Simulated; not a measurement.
Task: These are the eigenvalues of the occupied orbitals of an atom or ion with whole-number occupations (hartree). Calculated with a radial shooting solver on a logarithmic mesh with Libxc functionals: Dirac Kohn-Sham, Wu-Cohen GGA, spin-unpolarised, spherical densities, point nucleus.

| orbital | eigenvalue |
|---|---|
| 1s1/2 | -4486.827 |
| 2s1/2 | -844.6987 |
| 2p1/2 | -814.8800 |
| 2p3/2 | -658.1316 |
| 3s1/2 | -214.6083 |
| 3p1/2 | -201.0922 |
| 3p3/2 | -164.7680 |
| 3d3/2 | -143.6210 |
| 3d5/2 | -136.3467 |
| 4s1/2 | -55.28826 |
| 4p1/2 | -49.16783 |
| 4p3/2 | -39.59330 |
| 4d3/2 | -29.92636 |
| 4d5/2 | -28.17941 |
| 4f5/2 | -15.46018 |
| 4f7/2 | -14.99648 |
| 5s1/2 | -12.31123 |
| 5p1/2 | -9.89892 |
| 5p3/2 | -7.57257 |
| 5d3/2 | -4.05776 |
| 5d5/2 | -3.71277 |
| 6s1/2 | -1.78145 |
| 6p1/2 | -1.09029 |
| 6p3/2 | -0.72943 |
| 7s1/2 | -0.14219 |
| 5f5/2 | -0.07625 |

Which element is it, and in what charge state? The configuration may be excited. Open shells, if any, fill j = l - 1/2 first.

Result: Z = 94, plutonium, charge 0: Pu in [Rn] 5f6 7s2. The list shows which subshells hold electrons but not how many an open one holds; the 1s level, -4486.8 hartree, gives Z - s = 94.7 by -(Z - s)^2/2, which with screening and relativity narrows Z to a few neighbours, and the depths of the outer levels then fix element, charge and occupations together.

Cost: the calculation behind this needed 0.34 s (wall time) on one thread of Arm Neoverse N1. The host was shared, so the time is rough.
